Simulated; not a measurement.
A nudged elastic band was laid between two geometries of H$_{4}$O$_{2}$Si$_{2}$ (8 atoms, charge 0, multiplicity 1).

All numbers below come from an electronic-structure code, RKS PBE-D4/def2-SVP.

```
movable images  : 7
climbing image  : yes
spring          : 5.0 eV/Å²
optimiser       : quadratic models (default)
start path      : IDPP
force threshold : 0.03 eV/Å
iteration limit : 60
end points      : relaxed
```

Image 0:

```xyz
8
Properties=species:S:1:pos:R:3
O 1.268 -1.395 1.610
Si 0.819 -0.379 0.527
O 1.815 0.639 -0.340
Si -1.337 0.074 -0.286
H 2.766 0.561 -0.124
H -1.417 -0.399 -1.711
H -2.336 -0.656 0.561
H -1.579 1.556 -0.236
```

Image 8:

```xyz
8
Properties=species:S:1:pos:R:3
O 1.228 -1.807 1.421
Si 0.926 -0.531 0.598
O 2.076 0.611 0.222
Si -1.174 0.002 -0.332
H 1.762 1.387 -0.279
H -1.215 -0.545 -1.733
H -2.259 -0.615 0.499
H -1.344 1.497 -0.397
```

Question: What changes between the two ends?

Answer: No bond is made or broken. The dihedral O1–Si2–O3–H5 goes from 0 to -178°.

Question: Give the energies along the band, and the barrier.

Answer: It converged. The highest image is number 4 of 0 to 8, 6.6 kcal/mol above the first end and 2.8 kcal/mol above the last; the last end lies 3.9 kcal/mol above the first. A vibrational analysis at the climbing image gives one clearly imaginary mode, 403i cm⁻¹: a first-order saddle point.

| image | path coordinate (Å) | energy (kcal/mol) | dihedral O1–Si2–O3–H5 (°) |
| --- | --- | --- | --- |
| 0 | 0.00 | 0.0 | 0 |
| 1 | 0.28 | 0.6 | -11 |
| 2 | 0.55 | 2.7 | -36 |
| 3 | 0.83 | 5.4 | -70 |
| 4 | 1.11 | 6.6 | -102 |
| 5 | 1.40 | 5.7 | -134 |
| 6 | 1.69 | 4.3 | -163 |
| 7 | 1.97 | 3.9 | -178 |
| 8 | 2.26 | 3.9 | -178 |

Question: What is the geometry of the highest image?

Answer: 
```xyz
8
Properties=species:S:1:pos:R:3
O 1.077 -1.587 1.691
Si 0.843 -0.548 0.565
O 2.037 0.233 -0.294
Si -1.244 0.076 -0.315
H 2.290 1.152 -0.103
H -1.282 -0.324 -1.765
H -2.358 -0.574 0.449
H -1.363 1.574 -0.227
```

Question: What are the harmonic wavenumbers there?

Answer: 403i, 70, 124, 219, 268, 430, 476, 508, 576, 806, 856, 891, 897, 1194, 2156, 2172, 2199, 3779 cm⁻¹.

Run time: 4.7 min on 1 thread of Arm Neoverse V1 (shared host), peak memory 0.12 GiB.
